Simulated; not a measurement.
The numbers below are computed, except where a source is named.
Question: Ionisation of the uranium ion U+, [Rn] 5f3 7s2, to U2+, [Rn] 5f4, under several functionals. Dirac Kohn-Sham, spin-unpolarised, spherical densities, finite nucleus; open shells fill j = l - 1/2 first; a radial shooting solver on a logarithmic mesh with Libxc functionals. The NIST Atomic Spectra Database gives 11.6 eV (measured). Rank these functionals by the error of their Delta-SCF ionisation energy: LDA (Slater exchange, Perdew-Wang correlation); LDA (Slater exchange, VWN5 correlation); Wu-Cohen GGA; OLYP; exchange-only B88; HCTH/407; revPBE.

Answer: From best to worst: HCTH/407 11.487 eV (-0.113); revPBE 11.733 eV (+0.133); Wu-Cohen GGA 11.809 eV (+0.209); exchange-only B88 11.827 eV (+0.227); OLYP 11.222 eV (-0.378); LDA (Slater exchange, VWN5 correlation) 12.212 eV (+0.612); LDA (Slater exchange, Perdew-Wang correlation) 12.219 eV (+0.619). Spin polarisation and multiplet splitting are left out, so open shells lie too high by an amount that depends on their filling.

Beside tabulated values, note that spin-unpolarised runs miss the spin-polarisation part of the exchange energy of open shells.

Time and hardware: 14 timed runs behind this took 0.2 to 0.26 s of wall time each (median 0.23 s), on one thread (processor not recorded).
